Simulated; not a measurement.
Reactions of CH$_{6}$AlFO$_{2}$Si (`C[O][Al]([F])[O][SiH3]`).

Gas-phase electronic energies from the program, PBE0-D4/def2-TZVP geometries. CBS: MP2 limit from def2 TZ/QZ plus the TZ coupled-cluster correction, frozen cores. This one scheme is used for every species. DFT in def2-TZVPP. Elements past krypton have def2 core potentials. For Ga, Sb outer-core shells are correlated without core-valence functions, which leaves a few kJ/mol of doubt a bond. Scalar relativity is left out up to krypton. Each species was taken in one conformer, which may not be the lowest.

```tsv
reaction	CCSD(T)/CBS(def2) (kcal/mol)
`C[O][Al]([F])[O][SiH3]` + `NB(N)O` → `NB(N)O[SiH3]` + `C[O][Al]([OH])[F]`	2.8
`C[O][Al]([F])[O][SiH3]` + `[NH2][SbH2]` → `[SiH3][NH][SbH2]` + `C[O][Al]([OH])[F]`	11.7
`C[O][Al]([F])[O][SiH3]` + `OC(F)[SiH3]` → `FC([SiH3])O[SiH3]` + `C[O][Al]([OH])[F]`	6.0
`C[O][Al]([F])[O][SiH3]` + CH₄ → `C[O][Al]([CH3])[F]` + `O[SiH3]`	36.5
`C[O][Al]([F])[O][SiH3]` + `S[SiH2]S` → `[SiH3]S[SiH2]S` + `C[O][Al]([OH])[F]`	?
`C[O][Al]([F])[O][SiH3]` + `[OH][GaH][SH]` → `[SiH3][O][GaH][SH]` + `C[O][Al]([OH])[F]`	?
`C[O][Al]([F])[O][SiH3]` + `O[SiH](F)O[SiH2]Cl` → `CO[SiH](F)O[SiH2]Cl` + `[OH][Al]([F])[O][SiH3]`	?
`C[O][Al]([F])[O][SiH3]` + `CC(C)S` → `CC(C)S[SiH3]` + `C[O][Al]([OH])[F]`	12.2
`C[O][Al]([F])[O][SiH3]` + `OB(S)S` → `COB(S)S` + `[OH][Al]([F])[O][SiH3]`	-3.5
```

Question: Fill in the missing values. (Estimate.)

Answer: the program gave: `C[O][Al]([F])[O][SiH3]` + `S[SiH2]S` → `[SiH3]S[SiH2]S` + `C[O][Al]([OH])[F]`: +10.2 kcal/mol; `C[O][Al]([F])[O][SiH3]` + `[OH][GaH][SH]` → `[SiH3][O][GaH][SH]` + `C[O][Al]([OH])[F]`: +1.0 kcal/mol; `C[O][Al]([F])[O][SiH3]` + `O[SiH](F)O[SiH2]Cl` → `CO[SiH](F)O[SiH2]Cl` + `[OH][Al]([F])[O][SiH3]`: -0.5 kcal/mol.

Largest T1 diagnostic: 0.014, for `[OH][GaH][SH]`.

Wall times of runs on species here (5 to 15 atoms): PBE0-D4/def2-TZVPP single point (22 runs), 0.25 to 4.5 s each on 2 to 4 threads, plus one NVIDIA H100 GPU for 3 of the runs; PBE0-D4/def2-TZVP vibrational analysis (15 runs), 1.7 s to 4 min each on 2 to 4 threads, plus one NVIDIA H100 GPU for one of the runs. They ran on various AMD EPYC, Arm Neoverse and Intel Xeon processors (where recorded). Some hosts and some GPUs were shared, so the times are rough. The program was a development build.
